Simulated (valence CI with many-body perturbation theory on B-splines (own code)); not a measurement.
Values are calculated unless marked as measured or tabulated.
## Energy levels of Fm XVIII

Level of theory: configuration interaction combined with many-body perturbation theory (CI+MBPT): five valence electrons over a frozen Dirac-Fock core [Xe] 4f14 5d10, a basis of 7 s, 7 p, 7 d, 7 f, 4 g, 2 h functions for each j, with the one-electron correlation potential Σ1, the two-electron term Σ2, the three-electron term Σ3, Breit, model QED; selected CI, second order for the rest, scaled by the run's own slope (own B-spline code, finite nucleus).

No measured levels were compared; by estimate terms of the open shell hold to a few per cent of their energy, and close levels can change places; configurations with another count of f electrons can be misplaced by thousands of cm⁻¹. Among the levels kept, up to 1500 cm⁻¹ of a level comes from second order outside the variational space, and about a tenth of that is noise between levels of different J, which matters for small intervals.

Levels 136 to 180 of 240, with energies above the lowest level, (5f5/2^3 6s^2) J=9/2. "Leading %" is the weight of the configuration and term that name the level; weights of strongly mixed levels are sums over their largest components and can fall short. In the jj column 3d3/2^4 stands for four electrons in 3d with j = 3/2.

```tsv
No.	Configuration	Term	J	E (eV)	Leading %	Second component	g	Leading jj
136	5f4 6s	6D	5/2	33.910	17	16 % 5f4 6s 4D	1.238	5f5/2^2 5f7/2^2 6s (46 %)
137	5f3 6s 6p	2H	9/2	33.912	14	12 % 5f3 6s 6p 4I	0.991	5f5/2^2 5f7/2 6s 6p1/2 (50 %)
138	5f4 6s	6G	13/2	34.022	41	21 % 5f4 6s 4H	1.249	5f5/2^2 5f7/2^2 6s (40 %)
139	5f4 6s	6G	7/2	34.028	16	10 % 5f4 6s 2G	0.974	5f5/2^2 5f7/2^2 6s (30 %)
140	5f4 6s	4D	7/2	34.107	12	9 % 5f3 6s 6p 4H	1.130	5f5/2^2 5f7/2 6s 6p1/2 (36 %)
141	5f4 6s	2G	9/2	34.160	13	12 % 5f4 6s 4F	1.062	5f5/2^2 5f7/2 6s 6p1/2 (31 %)
142	5f4 6s	6G	11/2	34.179	24	14 % 5f4 6s 4I	1.121	5f5/2^2 5f7/2^2 6s (56 %)
143	5f4 6s	6F	5/2	34.194	10	9 % 5f3 6s 6p 6P	1.225	5f5/2^2 5f7/2 6s 6p1/2 (43 %)
144	5f4 6s	2D	3/2	34.339	18	14 % 5f4 6s 4F	1.025	5f5/2^2 5f7/2^2 6s (42 %)
145	5f4 6s	4P	1/2	34.345	50	10 % 5f3 6s 6p 6F	1.801	5f5/2^2 5f7/2^2 6s (58 %)
146	5f4 6s	4F	9/2	34.352	12	9 % 5f4 6s 4I	1.065	5f5/2^2 5f7/2 6s 6p1/2 (38 %)
147	5f3 6s 6p	4I	15/2	34.358	29	25 % 5f3 6s 6p 6H	1.161	5f5/2^2 5f7/2 6s 6p1/2 (47 %)
148	5f3 6s 6p	4G	11/2	34.416	14	10 % 5f4 6s 4I	1.144	5f5/2 5f7/2^2 6s 6p1/2 (34 %)
149	5f3 6s 6p	4K	17/2	34.424	29	14 % 5f4 6s 4L	1.136	5f5/2^2 5f7/2 6s 6p1/2 (41 %)
150	5f4 6s	2D	5/2	34.470	17	16 % 5f4 6s 4F	1.332	5f5/2^2 5f7/2^2 6s (40 %)
151	5f4 6s	4G	7/2	34.497	14	13 % 5f4 6s 6F	1.034	5f5/2^2 5f7/2^2 6s (28 %)
152	5f4 6s	4I	13/2	34.697	40	21 % 5f4 6s 4L	1.033	5f5/2^2 5f7/2^2 6s (76 %)
153	5f3 6s 6p	6F	3/2	34.721	16	12 % 5f4 6s 2D	0.836	5f5/2^2 5f7/2 6s 6p1/2 (32 %)
154	5f3 6s 6p	6G	9/2	34.780	8	7 % 5f2 6s 6p2 4H	1.088	5f5/2^2 6s 6p1/2^2 (39 %)
155	5f2 6s2 6p	4D°	1/2	34.855	64	24 % 5f2 6s2 6p 2P°	0.235	5f5/2^2 6s^2 6p3/2 (89 %)
156	5f3 6s 6p	4M	15/2	34.863	14	13 % 5f4 6s 2K	1.062	5f5/2^2 5f7/2^2 6s (31 %)
157	5f3 6s 6p	4H	7/2	34.876	9	7 % 5f3 6s 6p 6D	1.156	5f5/2^2 5f7/2 6s 6p1/2 (48 %)
158	5f4 6s	4F	5/2	34.893	13	9 % 5f4 6s 4G	1.030	5f5/2^2 5f7/2 6s 6p1/2 (47 %)
159	5f2 6s2 6p	4G°	5/2	34.929	69	18 % 5f2 6s2 6p 2F°	0.679	5f5/2^2 6s^2 6p3/2 (95 %)
160	5f2 6s2 6p	4I°	11/2	34.958	33	23 % 5f2 6s2 6p 2I°	1.024	5f5/2^2 6s^2 6p3/2 (85 %)
161	5f4 6s	4M	19/2	34.988	57	35 % 5f4 6s 4L	1.098	5f5/2^2 5f7/2^2 6s (92 %)
162	5f4 6s	4H	11/2	35.016	44	17 % 5f4 6s 4I	1.110	5f5/2^2 5f7/2^2 6s (56 %)
163	5f2 6s2 6p	4F°	3/2	35.019	35	23 % 5f2 6s2 6p 4D°	0.827	5f5/2^2 6s^2 6p3/2 (88 %)
164	5f4 6s	4H	7/2	35.036	22	16 % 5f4 6s 4G	0.929	5f5/2^2 5f7/2^2 6s (40 %)
165	5f4 6s	4F	3/2	35.049	10	9 % 5f4 6s 6G	0.884	5f5/2^2 5f7/2 6s 6p1/2 (36 %)
166	5f4 6s	6D	5/2	35.052	32	9 % 5f4 6s 2D	1.427	5f5/2^2 5f7/2^2 6s (52 %)
167	5f4 6s	4I	13/2	35.075	20	11 % 5f4 6s 4H	1.102	5f5/2^2 5f7/2^2 6s (39 %)
168	5f4 6s	4M	15/2	35.090	24	19 % 5f4 6s 4K	1.037	5f5/2^2 5f7/2^2 6s (66 %)
169	5f3 6s 6p	4P	1/2	35.136	24	11 % 5f3 6s 6p 2P	1.130	5f5/2^2 5f7/2 6s 6p1/2 (60 %)
170	5f4 6s	4H	9/2	35.251	12	8 % 5f3 6s 6p 6H	1.040	5f5/2^2 5f7/2 6s 6p1/2 (38 %)
171	5f4 6s	4L	17/2	35.282	36	27 % 5f4 6s 2L	1.097	5f5/2^2 5f7/2^2 6s (70 %)
172	5f4 6s	4F	9/2	35.289	16	10 % 5f4 6s 2G	1.093	5f5/2^2 5f7/2^2 6s (52 %)
173	5f4 6s	4F	3/2	35.344	15	14 % 5f4 6s 4P	1.212	5f5/2^2 5f7/2 6s 6p1/2 (38 %)
174	5f3 6s 6p	4G	5/2	35.348	18	9 % 5f4 6s 4F	0.970	5f5/2^2 5f7/2 6s 6p1/2 (36 %)
175	5f4 6s	6D	7/2	35.404	10	8 % 5f4 6s 4D	1.088	5f5/2^2 5f7/2^2 6s (27 %)
176	5f3 6s 6p	4K	11/2	35.421	17	12 % 5f3 6s 6p 2I	0.988	5f5/2^2 5f7/2 6s 6p1/2 (58 %)
177	5f4 6s	4F	3/2	35.510	14	10 % 5f4 6s 4P	0.981	5f5/2^2 5f7/2^2 6s (39 %)
178	5f4 6s	6D	7/2	35.524	16	9 % 5f4 6s 4H	1.125	5f5/2^2 5f7/2^2 6s (37 %)
179	5f4 6s	4I	13/2	35.547	22	20 % 5f4 6s 4H	1.084	5f5/2^2 5f7/2^2 6s (48 %)
180	5f4 6s	4L	15/2	35.555	24	15 % 5f4 6s 2L	1.012	5f5/2^2 5f7/2^2 6s (49 %)
```

Where two levels of one J and parity lie close, their mixing, g and order are uncertain.

Cost: the run behind this needed 23 min of wall time on one thread of Intel Xeon at 2.3 GHz. The host was shared with other jobs.
